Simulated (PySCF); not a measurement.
The aim was a calculation of C$_{2}$H$_{5}$O (SMILES C1C[OH+]1), charge +1, singlet, geometry from GFN2-xTB with R2SCAN/6-31G** run with PySCF.

Input for PySCF:
```python
from pyscf import gto, scf, dft

mol = gto.M(
    atom='''
C    -0.04046149    0.72612472   -0.44062276
O     0.13213903    0.00998327    0.79933407
C    -0.00392786   -0.73449555   -0.42841980
H     0.84763084    1.27754798   -0.73314511
H    -0.97631255    1.25796217   -0.56708935
H    -0.91196936   -1.31448875   -0.54559744
H     0.91074188   -1.24564105   -0.71206477
H    -0.66086697   -0.00502153    1.37747944
''',
    basis='6-31g**',
    charge=1,
    verbose=4,
)

mf = dft.RKS(mol)
mf0 = mf
mf = mf0.density_fit(auxbasis='def2-universal-jkfit')
mf0.xc = 'r2scan'
mf.kernel()
```

It wrote (shortened):

```
PySCF version 2.14.0

[INPUT] verbose = 4
[INPUT] num. atoms = 8
[INPUT] num. electrons = 24
[INPUT] charge = 1
[INPUT] spin (= nelec alpha-beta = 2S) = 0
[INPUT] symmetry False subgroup None
[INPUT] Mole.unit = angstrom
[INPUT] Symbol           X                Y                Z      unit          X                Y                Z       unit  Magmom
[INPUT]  1 C     -0.040461490000   0.726124720000  -0.440622760000 AA   -0.076461134692   1.372176853076  -0.832656340650 Bohr   0.0
[INPUT]  2 O      0.132139030000   0.009983270000   0.799334070000 AA    0.249706577066   0.018865646128   1.510522474334 Bohr   0.0
[INPUT]  3 C     -0.003927860000  -0.734495550000  -0.428419800000 AA   -0.007422579656  -1.387995429212  -0.809596088341 Bohr   0.0
[INPUT]  4 H      0.847630840000   1.277547980000  -0.733145110000 AA    1.601790142335   2.414215793191  -1.385443467464 Bohr   0.0
[INPUT]  5 H     -0.976312550000   1.257962170000  -0.567089350000 AA   -1.844963331476   2.377203976364  -1.071643559658 Bohr   0.0
[INPUT]  6 H     -0.911969360000  -1.314488750000  -0.545597440000 AA   -1.723372324395  -2.484023731322  -1.031029735864 Bohr   0.0
[INPUT]  7 H      0.910741880000  -1.245641050000  -0.712064770000 AA    1.721052723371  -2.353920434016  -1.345607398251 Bohr   0.0
[INPUT]  8 H     -0.660866970000  -0.005021530000   1.377479440000 AA   -1.248857578071  -0.009489316426   2.603058883819 Bohr   0.0

nuclear repulsion = 83.1891151408011
number of shells = 33
number of NR pGTOs = 116
number of NR cGTOs = 67
basis = 6-31g**
ecp = {}

******** <class 'pyscf.df.df_jk.DFRKS'> ********
method = DFRKS
initial guess = minao
damping factor = 0
level_shift factor = 0
DIIS = <class 'pyscf.scf.diis.CDIIS'>
diis_start_cycle = 1
diis_space = 8
diis_damp = 0
SCF conv_tol = 1e-09
SCF conv_tol_grad = None
SCF max_cycles = 50
direct_scf = False
XC library pyscf.dft.libxc version 7.1.2
    S. Lehtola, C. Steigemann, M. J. T. Oliveira, and M. A. L. Marques,  SoftwareX 7, 1–5 (2018)
XC functionals = LDA,VWN
    P. A. M. Dirac,  Math. Proc. Cambridge Philos. Soc. 26, 376 (1930)
    F. Bloch,  Z. Phys. 57, 545 (1929)
    S. H. Vosko, L. Wilk, and M. Nusair,  Can. J. Phys. 58, 1200 (1980)
radial grids:
    Treutler-Ahlrichs [JCP 102, 346 (1995); DOI:10.1063/1.469408] (M4) radial grids

becke partition: Becke, JCP 88, 2547 (1988); DOI:10.1063/1.454033
pruning grids: <function nwchem_prune>
grids dens level: 3
symmetrized grids: False
atomic radii adjust function: <function treutler_atomic_radii_adjust>
small_rho_cutoff = 0
Set gradient conv threshold to 3.16228e-05
Initial guess from minao.
tot grids = 91360
init E= -153.437930093166
  HOMO = -0.378301801401293  LUMO = -0.0344868564013185  gap/eV = 9.35568
cycle= 1 E= -152.781827376394  delta_E= 0.656  |g|= 0.305  |ddm|= 2.43
  HOMO = -0.528630196951194  LUMO = -0.243230720398444  gap/eV = 7.76612
cycle= 2 E= -152.772486072953  delta_E= 0.00934  |g|= 0.394  |ddm|= 0.455
  HOMO = -0.56455745605956  LUMO = -0.257657384211115  gap/eV = 8.35118
cycle= 3 E= -152.797057644263  delta_E= -0.0246  |g|= 0.13  |ddm|= 0.296
  HOMO = -0.562972237815316  LUMO = -0.24959763378789  gap/eV = 8.52736
cycle= 4 E= -152.800434673973  delta_E= -0.00338  |g|= 0.0157  |ddm|= 0.0944
  HOMO = -0.560670606096447  LUMO = -0.248354064550321  gap/eV = 8.49857
cycle= 5 E= -152.800488252287  delta_E= -5.36e-05  |g|= 0.00539  |ddm|= 0.0159
  HOMO = -0.561241729614032  LUMO = -0.248738934715219  gap/eV = 8.50363
cycle= 6 E= -152.800495044331  delta_E= -6.79e-06  |g|= 0.00072  |ddm|= 0.0046
  HOMO = -0.561139676242283  LUMO = -0.248676522515253  gap/eV = 8.50256
cycle= 7 E= -152.800495178026  delta_E= -1.34e-07  |g|= 9.44e-05  |ddm|= 0.00086
  HOMO = -0.561144280050585  LUMO = -0.248685295551594  gap/eV = 8.50244
cycle= 8 E= -152.800495180331  delta_E= -2.3e-09  |g|= 1.52e-05  |ddm|= 0.000115
  HOMO = -0.561144397466204  LUMO = -0.24868456088107  gap/eV = 8.50247
cycle= 9 E= -152.800495180383  delta_E= -5.25e-11  |g|= 2.24e-06  |ddm|= 1.48e-05
  HOMO = -0.561144648859026  LUMO = -0.248684681042297  gap/eV = 8.50247
Extra cycle  E= -152.800495180385  delta_E= -1.31e-12  |g|= 2.21e-06  |ddm|= 3.77e-06
converged SCF energy = -152.800495180385
```

Task: What went wrong, and how is it mended?

Result: xc was set on the first object after density_fit() had made a second one. The run ends without an error, but with the wrong result: -152.80050 Eh against -154.00157 Eh for the correct input (753.7 kcal/mol). Signs: functional in use LDA,VWN in place of r2scan. Mend: set xc on the object that is run, or ahead of any density_fit(). The corrected input below, which gave the r2scan energy above, also leaves out density fitting.
```diff
 mf = dft.RKS(mol)
-mf0 = mf
-mf = mf0.density_fit(auxbasis='def2-universal-jkfit')
-mf0.xc = 'r2scan'
+mf.xc = 'r2scan'
 mf.kernel()
```
